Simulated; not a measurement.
Calculated with an electronic-structure code (gas phase, PBE0-D4/def2-TZVP geometries, no zero-point term in ΔE). CBS: MP2 limit from def2 TZ/QZ plus the TZ coupled-cluster correction, frozen cores. DFT in def2-TZVPP. HSE06 is defined as in plane-wave codes. One conformer a species, not always the lowest.

Consider the cleavage of the Si–Si bond: `CO[SiH](F)[SiH3]` + `CCN` → `CCN[SiH3]` + `CO[SiH2]F`.

```tsv
level	ΔE (kcal/mol)	difference from CCSD(T)/CBS
r2SCAN-D4	-11.5	1.6
B97M-V	-11.2	1.9
PBE0-D4	-9.8	3.3
BHLYP-D4	-14.3	-1.2
r2SCAN	-11.4	1.7
r2SCAN0	-12.3	0.8
HSE06	-9.7	3.4
LC-ωPBE	-11.4	1.7
RPA@PBE/def2-TZVPP	-13.4	-0.3
MP2/def2-SVP	-14.9	-1.8
CCSD(T)/def2-SVP	-13.0	0.1
CCSD(T)/def2-TZVPP	-13.2	-0.1
SCS-MP2/def2-QZVPP	-15.9	-2.8
HF/CBS(def2)	-17.0	-3.9
MP2/CBS(def2)	-15.5	-2.4
CCSD/CBS(def2)	-13.6	-0.5
CCSD(T)/CBS	-13.1	0
```

(1) What do rigid-rotor, harmonic-oscillator terms from PBE0-D4/def2-TZVP frequencies (298.15 K, 1 bar) make of the CCSD(T)/CBS value? (An estimate is asked.)

Largest T1 diagnostic among the species: 0.012.

## Answers

(1) The program gave: ΔZPE = -1.1 kcal/mol, ΔH = -14.6 kcal/mol, ΔS = -3 J/(mol·K), ΔG = -14.4 kcal/mol.

In def2-TZVPP, CCSD(T) changes the Hartree–Fock value by +3.4 kcal/mol (the triples alone add +0.5 kcal/mol) and MP2 changes it by +1.0 kcal/mol. From BLYP to BHLYP (50 % exact exchange), in def2-TZVPP and without D4, ΔE moves by −3.4 kcal/mol.

CCSD(T)/CBS has its own doubt, a few kJ/mol and more with outer-core shells, so smaller differences from it don't rank the levels.

Wall-clock times of runs on species here (9 to 13 atoms): PBE0-D4/def2-TZVPP single point (4 runs), 1.2 to 10 s each; r2SCAN-D4/def2-TZVPP single point (4 runs), 2 to 14 s each; MP2/def2-QZVPP single point (4 runs), 8.5 to 50 s each; CCSD(T)/def2-TZVPP single point (4 runs), 19 s to 4.1 min each. They ran on 2 to 4 threads of AMD EPYC or Arm Neoverse V1 (where recorded). Some hosts were shared, and the program was a development build.
